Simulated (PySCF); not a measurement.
PySCF input (HF/def2-TZVPD):

```python
from pyscf import gto, scf, dft

mol = gto.M(
    atom='''
    Pb   -0.00000000   -0.00000000   -1.05929191
    I     0.00000000    0.00000000    1.63890446
    ''',
    basis='def2-tzvpd',
    ecp='def2-tzvp',
    charge=1,
    spin=0,
    verbose=4,
)

mf = scf.RHF(mol).density_fit(auxbasis='def2-universal-jkfit')
mf.conv_tol = 1e-9
mf.max_cycle = 100
mf.max_memory = 1500
mf.kernel()
if not mf.converged:
    mf = mf.newton()
    mf.kernel(mf.make_rdm1())
mf.analyze()
```

The populations and atomic charges at the end of the output are not reliable: the molecule lies along z, so px and py should be equally filled on each atom, but on iodine they are not. This is an artefact of the orthogonalised atomic orbitals used for the analysis; the orbital energies do keep their degenerate pairs.

Output:

```
PySCF version 2.14.0

[INPUT] verbose = 4
[INPUT] num. atoms = 2
[INPUT] num. electrons = 46
[INPUT] charge = 1
[INPUT] spin (= nelec alpha-beta = 2S) = 0
[INPUT] symmetry False subgroup None
[INPUT] Mole.unit = angstrom
[INPUT] Symbol           X                Y                Z      unit          X                Y                Z       unit  Magmom
[INPUT]  1 Pb     0.000000000000   0.000000000000  -1.059291910000 AA    0.000000000000   0.000000000000  -2.001771595867 Bohr   0.0
[INPUT]  2 I      0.000000000000   0.000000000000   1.638904460000 AA    0.000000000000   0.000000000000   3.097080573728 Bohr   0.0

nuclear repulsion = 107.867414411354
number of shells = 37
number of NR pGTOs = 201
number of NR cGTOs = 115
basis = def2-tzvpd
ecp = def2-tzvp

******** <class 'pyscf.df.df_jk.DFRHF'> ********
method = DFRHF
initial guess = minao
damping factor = 0
level_shift factor = 0
DIIS = <class 'pyscf.scf.diis.CDIIS'>
diis_start_cycle = 1
diis_space = 8
diis_damp = 0
SCF conv_tol = 1e-09
SCF conv_tol_grad = None
SCF max_cycles = 100
direct_scf = False
Set gradient conv threshold to 3.16228e-05
Initial guess from minao.
******** <class 'pyscf.df.df.DF'> ********
auxbasis = def2-universal-jkfit
init E= -412.549603438691
  HOMO = -1.27624201106527  LUMO = -0.801764086599405  gap/eV = 12.91120
cycle= 1 E= -487.027575001272  delta_E= -74.5  |g|= 3.18  |ddm|= 22.3
  HOMO = -0.278735265295408  LUMO = -0.189571370396181  gap/eV = 2.42627
cycle= 2 E= -487.110263357176  delta_E= -0.0827  |g|=  2.2  |ddm|= 6.33
  HOMO = -0.569429202911318  LUMO = -0.194691665613892  gap/eV = 10.19713
cycle= 3 E= -488.185010690043  delta_E= -1.07  |g|= 0.666  |ddm|= 2.95
  HOMO = -0.53181229459247  LUMO = -0.238998235493993  gap/eV = 7.96788
cycle= 4 E= -488.316045720683  delta_E= -0.131  |g|= 0.151  |ddm|= 1.14
  HOMO = -0.542362193171352  LUMO = -0.217796839647818  gap/eV = 8.83187
cycle= 5 E= -488.321259532153  delta_E= -0.00521  |g|= 0.0445  |ddm|= 0.241
  HOMO = -0.552984170537116  LUMO = -0.2138838565278  gap/eV = 9.22739
cycle= 6 E= -488.322357672051  delta_E= -0.0011  |g|= 0.0169  |ddm|= 0.0971
  HOMO = -0.5550273461593  LUMO = -0.212628515922952  gap/eV = 9.31715
cycle= 7 E= -488.322650799056  delta_E= -0.000293  |g|= 0.00891  |ddm|= 0.0552
  HOMO = -0.554769395427405  LUMO = -0.212922555955945  gap/eV = 9.30213
cycle= 8 E= -488.322729815386  delta_E= -7.9e-05  |g|= 0.0029  |ddm|= 0.0318
  HOMO = -0.554779187666925  LUMO = -0.212775174877433  gap/eV = 9.30640
cycle= 9 E= -488.322741160224  delta_E= -1.13e-05  |g|= 0.00126  |ddm|= 0.0108
  HOMO = -0.554901926797213  LUMO = -0.21277905586041  gap/eV = 9.30964
cycle= 10 E= -488.322743459122  delta_E= -2.3e-06  |g|= 0.000295  |ddm|= 0.00618
  HOMO = -0.554961032952856  LUMO = -0.212753414605398  gap/eV = 9.31194
cycle= 11 E= -488.32274354242  delta_E= -8.33e-08  |g|= 4.88e-05  |ddm|= 0.00126
  HOMO = -0.55494853027254  LUMO = -0.212759607966167  gap/eV = 9.31143
cycle= 12 E= -488.322743543599  delta_E= -1.18e-09  |g|= 1.57e-05  |ddm|= 0.000118
  HOMO = -0.554949733800409  LUMO = -0.212758669379019  gap/eV = 9.31149
cycle= 13 E= -488.322743543736  delta_E= -1.37e-10  |g|= 2.89e-06  |ddm|= 4.1e-05
  HOMO = -0.554949864454853  LUMO = -0.212758816932417  gap/eV = 9.31149
Extra cycle  E= -488.322743543738  delta_E= -2.27e-12  |g|= 1.11e-06  |ddm|= 5.43e-06
converged SCF energy = -488.322743543738
**** SCF Summaries ****
Total Energy =                        -488.322743543738397
Nuclear Repulsion Energy =             107.867414411353622
One-electron Energy =                -1058.876243230240561
Two-electron Energy =                  462.686085275148571
Two-electron Coulomb Energy =          498.720836407429545
DFT Exchange-Correlation Energy =      -36.034751132280974
HOMO-LUMO gap [eV] =                     9.311492686721147
**** MO energy ****
MO #1   energy= -7.91394691474657  occ= 2
MO #2   energy= -6.4598174454412   occ= 2
MO #3   energy= -5.76454755584476  occ= 2
MO #4   energy= -5.7605166992117   occ= 2
MO #5   energy= -5.76051669921169  occ= 2
MO #6   energy= -4.1455842229295   occ= 2
MO #7   energy= -4.14558422292949  occ= 2
MO #8   energy= -4.1373624960473   occ= 2
MO #9   energy= -2.45967764283487  occ= 2
MO #10  energy= -2.45740053415307  occ= 2
MO #11  energy= -2.45740053415306  occ= 2
MO #12  energy= -2.45288523475453  occ= 2
MO #13  energy= -2.45288523475448  occ= 2
MO #14  energy= -1.36681681306105  occ= 2
MO #15  energy= -1.36681681306103  occ= 2
MO #16  energy= -1.36132673259434  occ= 2
MO #17  energy= -1.35825172937363  occ= 2
MO #18  energy= -1.35825172937362  occ= 2
MO #19  energy= -1.06907382214527  occ= 2
MO #20  energy= -0.82446219402941  occ= 2
MO #21  energy= -0.569011682428638 occ= 2
MO #22  energy= -0.554949864454857 occ= 2
MO #23  energy= -0.554949864454853 occ= 2
MO #24  energy= -0.212758816932417 occ= 0
MO #25  energy= -0.212758816932403 occ= 0
MO #26  energy= -0.12607392177772  occ= 0
MO #27  energy= -0.088701868909177 occ= 0
MO #28  energy= -0.0482267372665498 occ= 0
MO #29  energy= -0.0482267372665458 occ= 0
MO #30  energy= -0.0405010180859274 occ= 0
MO #31  energy= -0.040501018085923 occ= 0
MO #32  energy= -0.0402285476208157 occ= 0
MO #33  energy= -0.0179214533114935 occ= 0
MO #34  energy= -0.0179214533114909 occ= 0
MO #35  energy= -0.0112818641910431 occ= 0
MO #36  energy= 0.0260725996972386 occ= 0
MO #37  energy= 0.045892846854924  occ= 0
MO #38  energy= 0.0458928468549366 occ= 0
MO #39  energy= 0.0532323671901242 occ= 0
MO #40  energy= 0.0532323671901265 occ= 0
MO #41  energy= 0.0755708347962738 occ= 0
MO #42  energy= 0.0855121663201935 occ= 0
MO #43  energy= 0.0855121663202034 occ= 0
MO #44  energy= 0.159671962262081  occ= 0
MO #45  energy= 0.175523121186704  occ= 0
MO #46  energy= 0.180481631030915  occ= 0
MO #47  energy= 0.180481631030936  occ= 0
MO #48  energy= 0.212184704849954  occ= 0
MO #49  energy= 0.212184704849959  occ= 0
MO #50  energy= 0.247073700157372  occ= 0
MO #51  energy= 0.247073700157412  occ= 0
MO #52  energy= 0.297860153525972  occ= 0
MO #53  energy= 0.347340271999864  occ= 0
MO #54  energy= 0.347340271999875  occ= 0
MO #55  energy= 0.363159623335295  occ= 0
MO #56  energy= 0.367324848587128  occ= 0
MO #57  energy= 0.367324848587146  occ= 0
MO #58  energy= 0.474461646781979  occ= 0
MO #59  energy= 0.588309729878021  occ= 0
MO #60  energy= 0.588309729878022  occ= 0
MO #61  energy= 0.600744625750175  occ= 0
MO #62  energy= 0.600744625750178  occ= 0
MO #63  energy= 0.652353452367852  occ= 0
MO #64  energy= 0.652353452367857  occ= 0
MO #65  energy= 0.666029696553938  occ= 0
MO #66  energy= 0.699239619736239  occ= 0
MO #67  energy= 0.69923961973626   occ= 0
MO #68  energy= 0.714701265015705  occ= 0
MO #69  energy= 0.924726999920798  occ= 0
MO #70  energy= 0.9557122667542    occ= 0
MO #71  energy= 0.955712266754204  occ= 0
MO #72  energy= 0.96509851177132   occ= 0
MO #73  energy= 0.965098511771325  occ= 0
MO #74  energy= 0.992628322691695  occ= 0
MO #75  energy= 1.01506096287691   occ= 0
MO #76  energy= 1.01506096287691   occ= 0
MO #77  energy= 1.01625653859749   occ= 0
MO #78  energy= 1.01625653859751   occ= 0
MO #79  energy= 1.11026006112022   occ= 0
MO #80  energy= 1.11026006112023   occ= 0
MO #81  energy= 1.25489186506976   occ= 0
MO #82  energy= 1.33144659670807   occ= 0
MO #83  energy= 1.33144659670815   occ= 0
MO #84  energy= 1.61688810406441   occ= 0
MO #85  energy= 1.61688810406448   occ= 0
MO #86  energy= 1.64976300151189   occ= 0
MO #87  energy= 1.67310081891627   occ= 0
MO #88  energy= 1.67310081891627   occ= 0
MO #89  energy= 1.6993847341902    occ= 0
MO #90  energy= 2.08847842245166   occ= 0
MO #91  energy= 2.08847842245167   occ= 0
MO #92  energy= 2.11259587630313   occ= 0
MO #93  energy= 2.11259587630313   occ= 0
MO #94  energy= 2.21088864977088   occ= 0
MO #95  energy= 2.21088864977088   occ= 0
MO #96  energy= 2.40769861986996   occ= 0
MO #97  energy= 3.06892733290751   occ= 0
MO #98  energy= 3.30726159837037   occ= 0
MO #99  energy= 3.30726159837039   occ= 0
MO #100 energy= 3.31235977795241   occ= 0
MO #101 energy= 3.31235977795242   occ= 0
MO #102 energy= 3.38310259648625   occ= 0
MO #103 energy= 3.38310259648625   occ= 0
MO #104 energy= 3.54338659452688   occ= 0
MO #105 energy= 4.61850828866665   occ= 0
MO #106 energy= 35.08176336587     occ= 0
MO #107 energy= 35.0817633658701   occ= 0
MO #108 energy= 35.2207674839789   occ= 0
MO #109 energy= 35.6622019303923   occ= 0
MO #110 energy= 35.8651593017792   occ= 0
MO #111 energy= 35.8651593017793   occ= 0
MO #112 energy= 36.0407397531985   occ= 0
MO #113 energy= 43.3833710094314   occ= 0
MO #114 energy= 118.524978395501   occ= 0
MO #115 energy= 125.004837617795   occ= 0

WARN: Weak orthogonality for localized orbitals 6.729416539073478e-09

 ** Mulliken pop on meta-lowdin orthogonal AOs  **
 ** Mulliken pop  **
pop of  0 Pb 5s           1.80152
pop of  0 Pb 6s           1.95654
pop of  0 Pb 7s           0.01379
pop of  0 Pb 8s           0.01762
pop of  0 Pb 9s           0.04676
pop of  0 Pb 10s          0.01577
pop of  0 Pb 11s          0.11764
pop of  0 Pb 5px          0.00815
pop of  0 Pb 5py          0.00815
pop of  0 Pb 5pz          0.00911
pop of  0 Pb 6px          1.61140
pop of  0 Pb 6py          1.61140
pop of  0 Pb 6pz          1.63968
pop of  0 Pb 7px          0.23629
pop of  0 Pb 7py          0.23576
pop of  0 Pb 7pz          0.21749
pop of  0 Pb 8px          0.18732
pop of  0 Pb 8py          0.19558
pop of  0 Pb 8pz          0.59962
pop of  0 Pb 9px          0.11042
pop of  0 Pb 9py          0.11286
pop of  0 Pb 9pz          0.14075
pop of  0 Pb 5dxy         1.29631
pop of  0 Pb 5dyz         1.29379
pop of  0 Pb 5dz^2        1.29452
pop of  0 Pb 5dxz         1.36685
pop of  0 Pb 5dx2-y2      1.36616
pop of  0 Pb 6dxy         0.01683
pop of  0 Pb 6dyz         0.00255
pop of  0 Pb 6dz^2        0.00249
pop of  0 Pb 6dxz         0.29641
pop of  0 Pb 6dx2-y2      0.28277
pop of  0 Pb 7dxy         0.50082
pop of  0 Pb 7dyz         0.53128
pop of  0 Pb 7dz^2        0.54443
pop of  0 Pb 7dxz         0.24146
pop of  0 Pb 7dx2-y2      0.27823
pop of  0 Pb 8dxy         0.20708
pop of  0 Pb 8dyz         0.22147
pop of  0 Pb 8dz^2        0.15875
pop of  0 Pb 8dxz         0.09361
pop of  0 Pb 8dx2-y2      0.18257
pop of  0 Pb 5f-3         0.00001
pop of  0 Pb 5f-2         0.00228
pop of  0 Pb 5f-1         0.00239
pop of  0 Pb 5f+0         0.00197
pop of  0 Pb 5f+1         0.00000
pop of  0 Pb 5f+2         0.00000
pop of  0 Pb 5f+3         0.00000
pop of  0 Pb 6f-3         0.00001
pop of  0 Pb 6f-2         0.00500
pop of  0 Pb 6f-1         0.00492
pop of  0 Pb 6f+0         0.00462
pop of  0 Pb 6f+1         0.00002
pop of  0 Pb 6f+2         0.00000
pop of  0 Pb 6f+3         0.00000
pop of  1 I 4s            1.77067
pop of  1 I 5s            1.96693
pop of  1 I 6s            0.01967
pop of  1 I 7s            0.03318
pop of  1 I 8s            0.03382
pop of  1 I 9s            0.00527
pop of  1 I 10s           0.13193
pop of  1 I 4px           0.02178
pop of  1 I 4py           0.33503
pop of  1 I 4pz           0.33503
pop of  1 I 5px           1.62881
pop of  1 I 5py           1.68858
pop of  1 I 5pz           1.68859
pop of  1 I 6px           0.19518
pop of  1 I 6py           1.74794
pop of  1 I 6pz           1.67398
pop of  1 I 7px           1.24039
pop of  1 I 7py           0.00301
pop of  1 I 7pz           0.00654
pop of  1 I 8px           0.12378
pop of  1 I 8py           0.00279
pop of  1 I 8pz           0.00381
pop of  1 I 9px           0.15551
pop of  1 I 9py           0.00249
pop of  1 I 9pz           0.00264
pop of  1 I 4dxy          1.41590
pop of  1 I 4dyz          1.41747
pop of  1 I 4dz^2         1.41591
pop of  1 I 4dxz          1.41662
pop of  1 I 4dx2-y2       1.99355
pop of  1 I 5dxy          0.22847
pop of  1 I 5dyz          0.24310
pop of  1 I 5dz^2         0.23456
pop of  1 I 5dxz          0.25014
pop of  1 I 5dx2-y2       0.00324
pop of  1 I 6dxy          0.18309
pop of  1 I 6dyz          0.19736
pop of  1 I 6dz^2         0.18392
pop of  1 I 6dxz          0.17434
pop of  1 I 6dx2-y2       0.00306
pop of  1 I 7dxy          0.17856
pop of  1 I 7dyz          0.19566
pop of  1 I 7dz^2         0.17385
pop of  1 I 7dxz          0.15868
pop of  1 I 7dx2-y2       0.00179
pop of  1 I 4f-3          0.00000
pop of  1 I 4f-2          0.00000
pop of  1 I 4f-1          0.00033
pop of  1 I 4f+0          0.00144
pop of  1 I 4f+1          0.00033
pop of  1 I 4f+2          0.00000
pop of  1 I 4f+3          0.00000
pop of  1 I 5f-3          0.00000
pop of  1 I 5f-2          0.00000
pop of  1 I 5f-1          0.00231
pop of  1 I 5f+0          0.01344
pop of  1 I 5f+1          0.00231
pop of  1 I 5f+2          0.00001
pop of  1 I 5f+3          0.00000
 ** Mulliken atomic charges  **
charge of    0Pb =      0.90678
charge of    1I =      0.09322

WARN: System has nonzero charge 1; the dipole moment is origin-dependent.
Location of origin: [0. 0. 0.]

Dipole moment(X, Y, Z, Debye): -0.00000,  0.00000, -4.65381
```
